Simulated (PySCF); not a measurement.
Computed with B3LYP-D3(BJ)/def2-TZVP run with PySCF. Isolated molecules, 0 K electronic values unless said otherwise. One relaxed conformer stands for a flexible species; it need not be the lowest. B3LYP has the VWN-RPA correlation part, as in Gaussian. Excitations are Tamm–Dancoff values on a coarser integration grid. The basis has no diffuse functions, so Rydberg states are missing or too high.

Reference species (SMILES): `C1C(=C1C)C` (neutral, multiplicity 1).

| Quantity | Result |
|---|---|
| HOMO–LUMO gap | 6.98 eV |
| HOMO | -6.28 eV |
| T1 excitation (TDA) | 4.42 eV |

Changed species: `C/C=C\C=C` (C–C–C–C torsion 180°).

Question: Give the shifts of the HOMO–LUMO gap, HOMO and T1 excitation (TDA).

Answer: the HOMO–LUMO gap falls by 1.58 eV, to 5.40 eV; the HOMO is nearly the same; the T1 excitation (TDA) falls by 1.25 eV, to 3.17 eV.
